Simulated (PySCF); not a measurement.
NICS in rings of unrelated molecules.

Definitions: NICS(0) = −σiso at the ring centroid; NICS(1) = −σiso and NICS(1)zz = −σzz at ±1 Å along the ring normal z. Level: GIAO PBE0/pcSseg-1 (PySCF, non-relativistic, gas phase) on the PBE0-D3(BJ)/def2-SVP geometries, one conformer each. Atom numbers follow the mapped SMILES.

Question: Order these rings by mean NICS(1)zz, lowest (most negative) first (ppm).
A. ring C2–C3–N5–N7–N8 in `[CH3:1][c:2]1[c:3]([F:4])[n:5]([CH3:6])[n:7][n+:8]1[CH3:9]` (charge +1)
B. ring C3–C4–C5–C6–C7 in `[CH3:1][CH2:2][C@H:3]1[CH2:4][CH2:5][CH2:6][C:7]12[CH2:8][CH2:9][CH2:10][CH2:11]2`
C. ring C6–C7–C8–C9–C12–C13 in `[CH2:1]=[CH:2][CH2:3]/[CH:4]=[CH:5]/[c:6]1[cH:7][cH:8][c:9]([C:10]#[O+:11])[cH:12][cH:13]1` (charge +1)
D. ring C6–C7–C8 in `[CH3:1][O:2][B:3]([O:4][CH3:5])[C@@H:6]1[CH2:7][C:8]12[CH2:9][CH2:10][CH2:11]2`
E. ring N3–N4–C5–C6–C11 in `[CH3:1][CH2:2][n:3]1[n:4][cH:5][c:6]2[cH:7][cH:8][cH:9][cH:10][c:11]12`

Answer: E (-31.6), A (-27.0), D (-22.5), C (-17.6), B (-3.3).

```
                   SMILES                                                 ring  NICS(0)  NICS(1)  NICS(1)zz  HOMA  rms pucker (Å)  ring atoms with four or more neighbours
          CCn1ncc2ccccc21  5-membered ring with 2 N; formal bonds all aromatic    -13.5    -12.7      -31.6  0.83            0.00                                        0
       Cc1c(F)n(C)n[n+]1C  5-membered ring with 3 N; formal bonds all aromatic    -14.8    -11.6      -27.0  0.97            0.00                                        0
   COB(OC)[C@@H]1CC12CCC2       3-membered carbocycle; formal bonds all single    -44.4     -8.7      -22.5     –            0.00                                        3
C=CC/C=C/c1ccc(C#[O+])cc1     6-membered carbocycle; formal bonds all aromatic     -5.6     -8.3      -17.6  0.76            0.00                                        0
      CC[C@H]1CCCC12CCCC2       5-membered carbocycle; formal bonds all single     -5.2     -3.9       -3.3     –            0.19                                        5
```

NICS(0) gives another order. The isotropic NICS(1) gives the same order. HOMA uses Krygowski's 1993 parameters; it is left out where a ring has a four-coordinate atom, a triple bond, no multiple bond or a kind of bond without parameters. NICS(1) and NICS(1)zz are means over the two faces.

Cost: 5 timed runs behind this (PBE0/pcSseg-1 NMR shielding; inputs of 18 to 31 atoms) took 30 to 63 s of wall time each (median 41 s), on 1 to 2 threads of various Intel Xeon processors. The hosts were shared, so the times are rough.
